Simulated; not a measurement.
Kinetic energies: the exact non-interacting value of the Kohn-Sham orbitals and orbital-free approximations, as 100 (|E| - |E exact|)/|E exact|, negative where the magnitude is too small. Species: Ac61+ [Ar] 3d10; Rg [Rn] 5f14 6d10 7s1; Sr2+ [Kr]; Fr [Rn] 7s1. All-electron calculation, non-relativistic Kohn-Sham, exchange-only LDA, spin-polarised, spherical densities, point nucleus. Program: a radial shooting solver on a logarithmic mesh with Libxc functionals. Every spin shell is full or empty, so the densities are truly spherical. Functionals are evaluated on that one density, not self-consistently.

| functional | Ac61+ | Rg | Sr2+ | Fr |
|---|---|---|---|---|
| exact (hartree) | 20576.3 | 40057.0 | 3125.44 | 22461.2 |
| Thomas-Fermi | -4.75 | -4.14 | -5.76 | -4.48 |
| von Weizsacker | -60.03 | -68.32 | -54.51 | -65.61 |
| TF + vW/5 | +3.24 | +2.19 | +3.33 | +2.40 |
| LC94 | +0.38 | +0.04 | +0.05 | +0.04 |
| APBEK | +0.41 | +0.05 | +0.12 | +0.06 |
| Perdew 92 | -0.30 | -0.62 | -0.70 | -0.65 |
| Thakkar | -0.32 | -0.86 | -0.49 | -0.79 |
| Pearson | -0.64 | -0.74 | -1.03 | -0.80 |
| LKT | +18.92 | +14.07 | +21.31 | +15.41 |
| PG1 | +15.04 | +10.93 | +16.82 | +12.00 |
| DePristo-Kress | +0.21 | -0.20 | -0.07 | -0.19 |

Cost: 4 timed runs behind this took 0.11 to 0.32 s of wall time each, on one thread (processor not recorded).
